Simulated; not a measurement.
# Nudged elastic band run: BCl$_{2}$H$_{4}$P

The input (input.yaml):

```yaml
crystal:
  periodic: [false, false, false]
  atoms:
    - { symbol: B, position_ang: [0.07986, -0.457468, 0.106931] }
    - { symbol: Cl, position_ang: [-0.119603, -1.162947, 1.699672] }
    - { symbol: Cl, position_ang: [1.598131, -0.624999, -0.753223] }
    - { symbol: H, position_ang: [-0.843629, 0.116646, -0.413294] }
    - { symbol: P, position_ang: [0.758331, 3.123583, 1.152527] }
    - { symbol: H, position_ang: [1.882791, 2.23404, 1.270674] }
    - { symbol: H, position_ang: [0.546958, 2.783126, -0.229706] }
    - { symbol: H, position_ang: [-0.16894, 2.122219, 1.609418] }
basis:
  gaussian: { orbitals: def2-SVPD }
hamiltonian:
  xc: pbe
  dispersion: d4
neb:
  order_check: false
  images: 7
  f_tol: 0.05
  max_iterations: 60
  final_atoms:
    - { symbol: B, position_ang: [0.59636534, 0.49061186, -0.85498961] }
    - { symbol: Cl, position_ang: [-0.75868181, 0.47065076, 3.80424172] }
    - { symbol: Cl, position_ang: [1.9359182, -0.58676641, -1.20527286] }
    - { symbol: H, position_ang: [-0.4025401, 0.40485362, -1.53045721] }
    - { symbol: P, position_ang: [0.63309278, 1.61236659, 0.6778156] }
    - { symbol: H, position_ang: [1.98534021, 2.07611684, 0.71594293] }
    - { symbol: H, position_ang: [-0.01850275, 2.7866498, 0.18564825] }
    - { symbol: H, position_ang: [-0.23709287, 0.87971694, 2.65007019] }
  initial_path:
    images:
      - { positions_ang: [[0.07986, -0.457468, 0.106931], [-0.119603, -1.162947, 1.699672], [1.598131, -0.624999, -0.753223], [-0.843629, 0.116646, -0.413294], [0.758331, 3.123583, 1.152527], [1.882791, 2.23404, 1.270674], [0.546958, 2.783126, -0.229706], [-0.16894, 2.122219, 1.609418]] }
      - { positions_ang: [[0.06329013, -0.34583402, 0.08243493], [-0.09374112, -0.86679692, 1.8293806], [1.60777811, -0.47243144, -0.7897519], [-0.88492227, 0.08097235, -0.4598975], [0.68456771, 2.85408318, 1.03482255], [1.79075391, 2.17877639, 1.36191206], [0.62513358, 2.79547845, -0.28025012], [-0.05896105, 1.909952, 1.66434838]] }
      - { positions_ang: [[0.04672025, -0.23420004, 0.05793887], [-0.06787924, -0.57064684, 1.95908921], [1.61742521, -0.31986388, -0.8262808], [-0.92621554, 0.04529871, -0.506501], [0.61080442, 2.58458336, 0.9171181], [1.69871682, 2.12351279, 1.45315011], [0.70330916, 2.80783089, -0.33079425], [0.05101791, 1.697685, 1.71927876]] }
      - { positions_ang: [[0.03015038, -0.12256605, 0.0334428], [-0.04201736, -0.27449676, 2.08879781], [1.62707232, -0.16729632, -0.8628097], [-0.96750881, 0.00962506, -0.5531045], [0.53704114, 2.31508354, 0.79941366], [1.60667973, 2.06824918, 1.54438817], [0.78148475, 2.82018334, -0.38133837], [0.16099686, 1.485418, 1.77420913]] }
      - { positions_ang: [[0.0135805, -0.01093207, 0.00894674], [-0.01615548, 0.02165332, 2.21850641], [1.63671942, -0.01472876, -0.8993386], [-1.00880208, -0.02604858, -0.599708], [0.46327785, 2.04558372, 0.68170921], [1.51464264, 2.01298558, 1.63562623], [0.85966033, 2.83253579, -0.43188249], [0.27097581, 1.273151, 1.82913951]] }
      - { positions_ang: [[0.15927671, 0.11445391, -0.20703735], [-0.20178706, 0.13390268, 2.61494024], [1.71151912, -0.15773817, -0.97582217], [-0.85723659, 0.08167697, -0.8323953], [0.50573158, 1.93727944, 0.6807358], [1.63231704, 2.02876839, 1.4057054], [0.64011956, 2.82106429, -0.27749981], [0.14395864, 1.17479248, 2.03437218]] }
      - { positions_ang: [[0.30497292, 0.2398399, -0.42302144], [-0.38741864, 0.24615204, 3.01137407], [1.78631881, -0.30074758, -1.05230573], [-0.70567109, 0.18940252, -1.0650826], [0.54818531, 1.82897516, 0.6797624], [1.74999143, 2.04455121, 1.17578458], [0.42057879, 2.8095928, -0.12311712], [0.01694147, 1.07643397, 2.23960485]] }
      - { positions_ang: [[0.45066913, 0.36522588, -0.63900553], [-0.57305022, 0.3584014, 3.40780789], [1.8611185, -0.44375699, -1.1287893], [-0.5541056, 0.29712807, -1.29776991], [0.59063905, 1.72067087, 0.678789], [1.86766582, 2.06033402, 0.94586375], [0.20103802, 2.7981213, 0.03126557], [-0.1100757, 0.97807545, 2.44483752]] }
      - { positions_ang: [[0.59636534, 0.49061186, -0.85498961], [-0.75868181, 0.47065076, 3.80424172], [1.9359182, -0.58676641, -1.20527286], [-0.4025401, 0.40485362, -1.53045721], [0.63309278, 1.61236659, 0.6778156], [1.98534021, 2.07611684, 0.71594293], [-0.01850275, 2.7866498, 0.18564825], [-0.23709287, 0.87971694, 2.65007019]] }
```

Launched with:

```bash
$ dft run input.yaml --threads 4 --pin off --max-ram 5120MiB --backend cpu --events-out ev --progress --plain --runs-dir out
```

Output, in part (warnings, iteration lines):

```
NEB end point (image 0): max|allowed force component| = 2.667e-2 eV/Å (the criterion of neb.relax_end_points is 1.000e-2)
NEB end point (image 8): max|allowed force component| = 2.773e-2 eV/Å (the criterion of neb.relax_end_points is 1.000e-2)
NEB iter   1: max|band force component| = 5.372e0 eV/Å  barrier→ = 4.7284 eV  barrier← = 4.2492 eV  Δτ_max = 0.1996 Å  (244 SCF iters)
NEB iter   2: max|band force component| = 2.725e0 eV/Å  barrier→ = 2.6514 eV  barrier← = 2.1723 eV  Δτ_max = 0.2000 Å  (235 SCF iters)
NEB iter   3: max|band force component| = 1.707e0 eV/Å  barrier→ = 1.8202 eV  barrier← = 1.3411 eV  Δτ_max = 0.2000 Å  (236 SCF iters)
NEB iter   4: max|band force component| = 2.412e0 eV/Å  barrier→ = 1.5684 eV  barrier← = 1.0892 eV  Δτ_max = 0.0997 Å  (220 SCF iters)
NEB iter   5: max|band force component| = 1.147e0 eV/Å  barrier→ = 1.3393 eV  barrier← = 0.8602 eV  Δτ_max = 0.1992 Å  (214 SCF iters)
NEB iter   6: max|band force component| = 9.959e-1 eV/Å  barrier→ = 1.3220 eV  barrier← = 0.8429 eV  Δτ_max = 0.2000 Å  (233 SCF iters)
NEB iter   7: max|band force component| = 8.365e-1 eV/Å  barrier→ = 1.2412 eV  barrier← = 0.7620 eV  Δτ_max = 0.2000 Å  (220 SCF iters)
NEB iter   8: max|band force component| = 1.182e0 eV/Å  barrier→ = 1.2699 eV  barrier← = 0.7907 eV  Δτ_max = 0.1008 Å  (230 SCF iters)
NEB iter   9: max|band force component| = 1.090e0 eV/Å  barrier→ = 1.0990 eV  barrier← = 0.6199 eV  Δτ_max = 0.1009 Å  (214 SCF iters)
NEB iter  10: max|band force component| = 1.163e0 eV/Å  barrier→ = 0.9875 eV  barrier← = 0.5084 eV  Δτ_max = 0.1003 Å  (203 SCF iters)
NEB iter  11: max|band force component| = 1.251e0 eV/Å  barrier→ = 1.0043 eV  barrier← = 0.5252 eV  Δτ_max = 0.2000 Å  (202 SCF iters)
NEB iter  12: max|band force component| = 9.912e-1 eV/Å  barrier→ = 1.0018 eV  barrier← = 0.5226 eV  Δτ_max = 0.1993 Å  (209 SCF iters)
NEB iter  13: max|band force component| = 5.467e-1 eV/Å  barrier→ = 0.9485 eV  barrier← = 0.4694 eV  Δτ_max = 0.1844 Å  (198 SCF iters)
NEB iter  14: max|band force component| = 5.303e-1 eV/Å  barrier→ = 0.8914 eV  barrier← = 0.4123 eV  Δτ_max = 0.2000 Å  (197 SCF iters)
NEB iter  15: max|band force component| = 6.046e-1 eV/Å  barrier→ = 0.7127 eV  barrier← = 0.2336 eV  Δτ_max = 0.1004 Å  (209 SCF iters)
NEB iter  16: max|band force component| = 6.163e-1 eV/Å  barrier→ = 0.7269 eV  barrier← = 0.2478 eV  Δτ_max = 0.0501 Å  (201 SCF iters)
NEB iter  17: max|band force component| = 3.355e-1 eV/Å  barrier→ = 0.7276 eV  barrier← = 0.2484 eV  CI = image 5  Δτ_max = 0.0499 Å  (197 SCF iters)
NEB iter  18: max|band force component| = 4.313e-1 eV/Å  barrier→ = 0.7567 eV  barrier← = 0.2775 eV  CI = image 5  Δτ_max = 0.0500 Å  (199 SCF iters)
NEB iter  19: max|band force component| = 4.483e-1 eV/Å  barrier→ = 0.7844 eV  barrier← = 0.3053 eV  CI = image 5  Δτ_max = 0.1002 Å  (198 SCF iters)
NEB iter  20: max|band force component| = 4.123e-1 eV/Å  barrier→ = 0.8297 eV  barrier← = 0.3506 eV  CI = image 5  Δτ_max = 0.2000 Å  (197 SCF iters)
NEB iter  21: max|band force component| = 7.833e-1 eV/Å  barrier→ = 0.9259 eV  barrier← = 0.4468 eV  CI = image 5  Δτ_max = 0.0998 Å  (221 SCF iters)
NEB iter  22: max|band force component| = 1.428e0 eV/Å  barrier→ = 0.8805 eV  barrier← = 0.4014 eV  CI = image 5  Δτ_max = 0.0504 Å  (203 SCF iters)
NEB iter  23: max|band force component| = 3.912e-1 eV/Å  barrier→ = 0.8822 eV  barrier← = 0.4030 eV  CI = image 5  Δτ_max = 0.0947 Å  (197 SCF iters)
NEB iter  24: max|band force component| = 2.517e-1 eV/Å  barrier→ = 0.8810 eV  barrier← = 0.4019 eV  CI = image 5  Δτ_max = 0.0994 Å  (196 SCF iters)
NEB iter  25: max|band force component| = 3.255e-1 eV/Å  barrier→ = 0.8793 eV  barrier← = 0.4001 eV  CI = image 5  Δτ_max = 0.0501 Å  (198 SCF iters)
NEB iter  26: max|band force component| = 5.252e-1 eV/Å  barrier→ = 0.8779 eV  barrier← = 0.3988 eV  CI = image 5  Δτ_max = 0.0250 Å  (195 SCF iters)
NEB iter  27: max|band force component| = 2.625e-1 eV/Å  barrier→ = 0.8768 eV  barrier← = 0.3976 eV  CI = image 5  Δτ_max = 0.0500 Å  (196 SCF iters)
NEB iter  28: max|band force component| = 7.520e-2 eV/Å  barrier→ = 0.8754 eV  barrier← = 0.3963 eV  CI = image 5  Δτ_max = 0.0699 Å  (198 SCF iters)
NEB iter  29: max|band force component| = 5.400e-2 eV/Å  barrier→ = 0.8742 eV  barrier← = 0.3950 eV  CI = image 5  Δτ_max = 0.0957 Å  (198 SCF iters)
NEB iter  30: max|band force component| = 1.251e-1 eV/Å  barrier→ = 0.8729 eV  barrier← = 0.3937 eV  CI = image 5  Δτ_max = 0.0479 Å  (199 SCF iters)
NEB iter  31: max|band force component| = 5.452e-1 eV/Å  barrier→ = 0.8715 eV  barrier← = 0.3924 eV  CI = image 5  Δτ_max = 0.0239 Å  (191 SCF iters)
NEB iter  32: max|band force component| = 2.470e-1 eV/Å  barrier→ = 0.8709 eV  barrier← = 0.3917 eV  CI = image 5  Δτ_max = 0.0481 Å  (198 SCF iters)
NEB iter  33: max|band force component| = 1.635e-1 eV/Å  barrier→ = 0.8701 eV  barrier← = 0.3910 eV  CI = image 5  Δτ_max = 0.0476 Å  (198 SCF iters)
NEB iter  34: max|band force component| = 9.859e-1 eV/Å  barrier→ = 0.8697 eV  barrier← = 0.3906 eV  CI = image 5  Δτ_max = 0.0238 Å  (195 SCF iters)
NEB iter  35: max|band force component| = 4.385e-1 eV/Å  barrier→ = 0.8694 eV  barrier← = 0.3903 eV  CI = image 5  Δτ_max = 0.0477 Å  (197 SCF iters)
NEB iter  36: max|band force component| = 1.436e-1 eV/Å  barrier→ = 0.8691 eV  barrier← = 0.3900 eV  CI = image 5  Δτ_max = 0.0950 Å  (186 SCF iters)
NEB iter  37: max|band force component| = 1.297e0 eV/Å  barrier→ = 0.8689 eV  barrier← = 0.3898 eV  CI = image 5  Δτ_max = 0.0481 Å  (197 SCF iters)
NEB iter  38: max|band force component| = 3.314e-1 eV/Å  barrier→ = 0.8688 eV  barrier← = 0.3896 eV  CI = image 5  Δτ_max = 0.0955 Å  (197 SCF iters)
NEB iter  39: max|band force component| = 5.322e-1 eV/Å  barrier→ = 0.8687 eV  barrier← = 0.3895 eV  CI = image 5  Δτ_max = 0.0480 Å  (195 SCF iters)
NEB iter  40: max|band force component| = 1.077e-1 eV/Å  barrier→ = 0.8686 eV  barrier← = 0.3894 eV  CI = image 5  Δτ_max = 0.0955 Å  (198 SCF iters)
NEB iter  41: max|band force component| = 3.474e-1 eV/Å  barrier→ = 0.8685 eV  barrier← = 0.3894 eV  CI = image 5  Δτ_max = 0.0480 Å  (198 SCF iters)
NEB iter  42: max|band force component| = 1.534e-1 eV/Å  barrier→ = 0.8685 eV  barrier← = 0.3893 eV  CI = image 5  Δτ_max = 0.0955 Å  (191 SCF iters)
NEB iter  43: max|band force component| = 5.929e-2 eV/Å  barrier→ = 0.8684 eV  barrier← = 0.3893 eV  CI = image 5  Δτ_max = 0.1895 Å  (195 SCF iters)
NEB iter  44: max|band force component| = 3.451e-1 eV/Å  barrier→ = 0.8684 eV  barrier← = 0.3893 eV  CI = image 5  Δτ_max = 0.0974 Å  (199 SCF iters)
NEB iter  45: max|band force component| = 8.535e-1 eV/Å  barrier→ = 0.8684 eV  barrier← = 0.3892 eV  CI = image 5  Δτ_max = 0.0477 Å  (197 SCF iters)
NEB iter  46: max|band force component| = 8.889e-1 eV/Å  barrier→ = 0.8684 eV  barrier← = 0.3892 eV  CI = image 5  Δτ_max = 0.0240 Å  (198 SCF iters)
NEB iter  47: max|band force component| = 6.466e-1 eV/Å  barrier→ = 0.8684 eV  barrier← = 0.3892 eV  CI = image 5  Δτ_max = 0.0481 Å  (188 SCF iters)
NEB iter  48: max|band force component| = 1.090e-1 eV/Å  barrier→ = 0.8683 eV  barrier← = 0.3892 eV  CI = image 5  Δτ_max = 0.0955 Å  (192 SCF iters)
NEB iter  49: max|band force component| = 2.779e-1 eV/Å  barrier→ = 0.8683 eV  barrier← = 0.3892 eV  CI = image 5  Δτ_max = 0.0480 Å  (169 SCF iters)
NEB iter  50: max|band force component| = 3.526e-1 eV/Å  barrier→ = 0.8683 eV  barrier← = 0.3892 eV  CI = image 5  Δτ_max = 0.0239 Å  (176 SCF iters)
NEB iter  51: max|band force component| = 6.305e-2 eV/Å  barrier→ = 0.8683 eV  barrier← = 0.3892 eV  CI = image 5  Δτ_max = 0.0480 Å  (168 SCF iters)
NEB iter  52: max|band force component| = 1.423e0 eV/Å  barrier→ = 0.8683 eV  barrier← = 0.3892 eV  CI = image 5  Δτ_max = 0.0232 Å  (171 SCF iters)
NEB iter  53: max|band force component| = 7.372e-1 eV/Å  barrier→ = 0.8683 eV  barrier← = 0.3892 eV  CI = image 5  Δτ_max = 0.0478 Å  (154 SCF iters)
NEB iter  54: max|band force component| = 4.318e-1 eV/Å  barrier→ = 0.8683 eV  barrier← = 0.3892 eV  CI = image 5  Δτ_max = 0.0453 Å  (170 SCF iters)
NEB iter  55: max|band force component| = 2.339e-1 eV/Å  barrier→ = 0.8683 eV  barrier← = 0.3892 eV  CI = image 5  Δτ_max = 0.0477 Å  (151 SCF iters)
NEB iter  56: max|band force component| = 1.764e-1 eV/Å  barrier→ = 0.8683 eV  barrier← = 0.3892 eV  CI = image 5  Δτ_max = 0.0479 Å  (183 SCF iters)
NEB iter  57: max|band force component| = 6.590e-1 eV/Å  barrier→ = 0.8683 eV  barrier← = 0.3892 eV  CI = image 5  Δτ_max = 0.0239 Å  (165 SCF iters)
NEB iter  58: max|band force component| = 6.364e-2 eV/Å  barrier→ = 0.8683 eV  barrier← = 0.3892 eV  CI = image 5  Δτ_max = 0.0478 Å  (159 SCF iters)
NEB iter  59: max|band force component| = 8.088e-2 eV/Å  barrier→ = 0.8683 eV  barrier← = 0.3892 eV  CI = image 5  Δτ_max = 0.0239 Å  (169 SCF iters)
NEB iter  60: max|band force component| = 6.236e-2 eV/Å  barrier→ = 0.8683 eV  barrier← = 0.3892 eV  CI = image 5  Δτ_max = 0.0239 Å  (155 SCF iters)
Error: NEB band did not converge after 60 iterations: max|band force component| = 6.24e-2 eV/Å (threshold 5.0e-2); raise `neb.max_iterations` in a new run, which can start from the last band evaluated (`neb.initial_path`, with `crystal.atoms` and `neb.final_atoms` set to its first and last images), …
```

It did not converge within its limit. The band didn't meet its force threshold, so its energies are provisional: the largest band force was still 0.06 eV/Å, and over the last iterations the top stayed at 0.87 eV. Neighbouring images lie up to 1.8 Å apart, so the band is torn or far too coarse. Inner images lie below an end point, which means an intermediate or an end that isn't the lowest structure nearby. The orbitals stay closed-shell, which can raise the energy where a bond breaks towards radicals; this wasn't checked here.

Final band (atoms are numbered from 1 in the order of the input):

```
image  path coordinate (Å)  energy (kJ/mol)  B1–Cl2 (Å)  P5–H8 (Å)  B1–P5 (Å)
    0                 0.00              0.0        1.75       1.44       3.79
    1                 1.81              0.2        1.75       1.44       3.79
    2                 3.63            -54.2        1.85       1.43       2.00
    3                 5.44            -44.9        1.85       1.43       2.03
    4                 7.25            -54.3        1.86       1.42       1.99
    5                 9.06             83.8        2.28       1.79       1.98
    6                10.07             52.5        3.42       2.30       1.90
    7                11.07             47.7        4.22       2.29       1.90
    8                12.08             46.2        4.85       2.28       1.90
```

Run time: 3 min on 4 threads of AMD EPYC 9R45 96-Core Processor (Zen 5), with other jobs on the host, peak memory 0.2 GiB.
